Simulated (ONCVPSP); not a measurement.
Building the ONCV potential for astatine (PBE, scalar-relativistic).

ONCVPSP 4.0.1 input, shortened (lines: element, Z, core and valence counts, functional; n l f; lmax; l rc ep ncon nbas qcut; lloc lpopt rc5 dvloc0; l nproj debl; icmod fcfact rcfact), PBE, scalar-relativistic:

```
  At 85.00   11    4        4      upf
    1    0    2.00
    2    0    2.00
    2    1    6.00
    3    0    2.00
    3    1    6.00
    3    2   10.00
    4    0    2.00
    4    1    6.00
    4    2   10.00
    5    0    2.00
    5    1    6.00
    4    3   14.00
    5    2   10.00
    6    0    2.00
    6    1    5.00
    3
    0    1.80    0.00    4    9    2.80
    1    2.00    0.00    5    8    4.60
    2    1.85    0.00    3    8    9.00
    3    0.55    0.00    3    7   35.10
    4    2    0.35    3.00
    0    2    3.10
    1    1    1.20
    2    2    1.50
    3    1    2.00
    3    4.70    1.65
```

All-electron outer shells of the reference configuration (PBE, scalar-relativistic, ld1.x):

```
shell  level (eV)  outermost node (bohr)  outermost maximum (bohr)
   4f     -194.49                      –                      0.33
   5s     -186.52                   0.43                      0.74
   5p     -116.83                   0.46                      0.82
   5d      -39.62                   0.49                      0.97
   6s      -19.37                   0.93                      1.70
   6p       -6.67                   1.07                      2.19
```

Calculated quality:

| Item | Value |
| --- | --- |
| Cutoffs needed | 485 Ha and 533 Ha (the cutoffs (Ha) at which the residual kinetic energy of the hardest occupied pseudo-wave falls to 1 and 0.1 mHa per electron) |
| Ghost test | ghosts flagged at negative energy: s at -1744.0 eV, s at -392.3 eV, p at -1418.4 eV, p at -214.8 eV, d at -3622.9 eV; GHOST(+) flagged for s at 161.4 eV; a true bound ghost makes a file unfit for plane-wave use |
| Largest excitation error | -12 meV (all-electron minus pseudo) for 4f14 5d10 6s2 6p2, out of 4 test configurations |
| rms error of d²Exc/dni dnj | 9.59 mHa without and 6.60 mHa with the model core |

Generation and tests took about 3.8 s on one core of a shared server CPU.
